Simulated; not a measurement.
Input (PBE-QIDH/def2-TZVPD):

Input:
```yaml
crystal:
  periodic: [false, false, false]
  atoms:
    - {symbol: Re, position_ang: [0.12185452, -0.16181673, 0.12575074]}
    - {symbol: O, position_ang: [1.71750234, -0.52288716, -0.35615445]}
    - {symbol: O, position_ang: [-0.64952823, -0.89532923, 1.45827635]}
    - {symbol: Cl, position_ang: [-1.04016951, 1.38129327, -1.07342826]}
basis:
  gaussian:
    orbitals: def2-TZVPD
hamiltonian:
  xc: {name: PBE-QIDH}
magnetization: {spin_polarized: true, initial_magnetization: 2}
correlation: {electrons: outside_noble_gas}
```

Output:

```
Functional definition: PBE-QIDH
integrals: 0.26 GiB planned
1147 factors; integrals over basis functions are off by at most 1.0e-3 eV
mean field: 1.11 GiB planned
mean field evaluation 1: about -18713.3118 eV, gradient 5.5e1 eV
mean field evaluation 2: about -18713.5625 eV, gradient 5.5e1 eV
mean field evaluation 4: about -18724.3189 eV, gradient 4.6e0 eV
mean field evaluation 8: about -18724.4934 eV, gradient 8.3e-1 eV
mean field evaluation 16: about -18724.5222 eV, gradient 4.2e-2 eV
mean field evaluation 32: about -18724.5223 eV, gradient 2.2e-5 eV
mean field -18724.52230798 eV, -688.1135028810 hartree, gradient 6.6e-6 eV, S^2 2.021784; 2 other end points of the search recorded, 0 dependent functions left out
11 core orbitals not correlated
reference -18724.52232885 eV, -688.1135036481 hartree; 14, 12 occupied and 144, 146 virtual orbitals, 1147 factors
second order -29.87439746 eV of doubles, -0.00000000 eV of singles
Total energy: -18734.48046133 eV, -688.4794582671 hartree
```

This is an excited triplet: at this geometry the singlet lies 0.14 eV lower at wB97M-V/def2-TZVPD.
